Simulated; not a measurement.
Reaction (ligand exchange at a B–O bond): `COBF` + `FCS` → `FBSCF` + CH₃OH

Computed with an electronic-structure code on PBE0-D4/def2-TZVP structures; ΔE is electronic, products minus reactants. CCSD(T)/CBS is the MP2 limit (def2-TZVPP, def2-QZVPP) plus CCSD(T) − MP2 in def2-TZVPP, frozen cores. This one scheme is used for every species. DFT in def2-TZVPP. HSE06 is defined as in plane-wave codes. One conformer a species, not always the lowest.

`COBF`:

```xyz
8

C     0.308   -0.916    0.486
O    -0.223    0.391    0.570
B    -0.398    1.152   -0.518
F    -0.902    2.365   -0.344
H     0.535   -1.193   -0.547
H    -0.419   -1.619    0.896
H     1.221   -0.965    1.081
H    -0.122    0.785   -1.625
```

`FCS`:

```xyz
6

F     1.491   -0.259    0.219
C     0.125   -0.262    0.376
S    -0.757   -0.044   -1.165
H    -0.137    0.524    1.085
H    -0.178   -1.236    0.766
H    -0.543    1.277   -1.281
```

`FBSCF`:

Z-matrix (Å, degrees):
```
C
F 1 1.369
S 1 1.808 2 111.3
H 1 1.090 2 108.8 3 121.3
H 1 1.091 2 108.7 3 -117.8
B 3 1.791 1 102.1 2 88.5
F 6 1.323 3 121.6 1 1.8
H 6 1.193 3 118.6 1 -179.1
```

CH₃OH:

Cartesian coordinates in Å:
```
C -0.101 -0.044 0.339
O 0.787 0.006 -0.755
H 0.490 -0.303 1.218
H -0.877 -0.809 0.213
H -0.587 0.921 0.527
H 0.288 0.230 -1.542
```

CCSD(T)/CBS gives +0.79 eV.

Another level gave +0.76 eV. Which?
A. revPBE/def2-TZVPP
B. CAM-B3LYP-D4/def2-TZVPP
C. HSE06/def2-TZVPP
D. ωB97M-V/def2-TZVPP

C. HSE06 0.76, CAM-B3LYP-D4 0.88, ωB97M-V 0.81, revPBE 0.71 eV.

Largest T1 diagnostic among the species: 0.013.

At CCSD(T), def2-SVP lies +0.13 eV from the extrapolated value and def2-TZVPP +0.02 eV. Leaving LDA and LC-ωPBE aside and taking each functional with its dispersion term where it has one, the values, not all of them listed here, spread over 0.20 eV, from revPBE-D4 to CAM-B3LYP-D4. LDA lies +0.07 eV from PBE without D4. From BLYP to BHLYP (50 % exact exchange), in def2-TZVPP and without D4, ΔE moves by +0.06 eV.

CCSD(T)/CBS has its own doubt, a few kJ/mol and more with outer-core shells, so smaller differences from it don't rank the levels.

Wall times of runs on species here (6 to 8 atoms): revPBE-D4/def2-TZVPP single point (4 runs), 1.1 to 2.6 s each; B3LYP-D4/def2-TZVPP single point (4 runs), 1.6 to 6.5 s each; CAM-B3LYP-D4/def2-TZVPP single point (4 runs), 1.4 to 5.5 s each; wB97M-V/def2-TZVPP single point (4 runs), 5 to 15 s each; MP2/def2-QZVPP single point (3 runs), 7 to 23 s each; CCSD(T)/def2-QZVPP single point, 87 s. They ran on 2 threads of Arm Neoverse V1 (where recorded). Some hosts were shared with other jobs. The program was a development build.
